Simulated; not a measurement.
A made-up structure of C₂H₂BO, doublet:

```
atom    x (Å)    y (Å)    z (Å)
  C1   0.5519   0.6858   0.1351
  C2  -0.1437  -0.4229   0.1272
  B3  -0.8771  -1.7111   0.1981
  O4  -1.2323  -0.8471  -0.7562
  H5   0.3733   1.4781  -0.5825
  H6  -0.9662  -2.6419   0.8676
```

It is relaxed with PBE-D4/def2-SVP and then PBE0-D4/def2-TZVP. Atoms count as bonded within 1.22 times the sum of their covalent radii (H–H: 0.88 Å). The end point is not checked to be a true minimum.

Q: Does its bonding change? (A judgement: the text doesn't fix the answer.)

A: The calculation gives: Yes. Formed: none; broken: C2–O4.

Where it ends: The first stage lowers the energy by 1.43 eV in 15 steps. It ends as C₂H₂BO ([CH][C][BH][O]):
```json
{"atom": "C1", "x (Å)": "0.4607", "y (Å)": "0.8042", "z (Å)": "-0.0440"}
{"atom": "C2", "x (Å)": "-0.1756", "y (Å)": "-0.2178", "z (Å)": "-0.0266"}
{"atom": "B3", "x (Å)": "-0.9529", "y (Å)": "-1.5191", "z (Å)": "0.0325"}
{"atom": "O4", "x (Å)": "-1.9089", "y (Å)": "-1.8692", "z (Å)": "-0.7844"}
{"atom": "H5", "x (Å)": "1.0215", "y (Å)": "1.7105", "z (Å)": "-0.0635"}
{"atom": "H6", "x (Å)": "-0.7388", "y (Å)": "-2.3678", "z (Å)": "0.8752"}
```

Labels in which every atom is bracketed show which atoms are joined, not bond orders.

For scale, one of the runs: PBE0-D4/def2-TZVP relaxation, 136 basis functions, launched by `dft run in.yaml --threads 2 --pin off --events-out ev --progress --plain --max-ram 4352MiB`. The run took about 30 s on 2 CPU threads of an Arm Neoverse V1 (shared host).
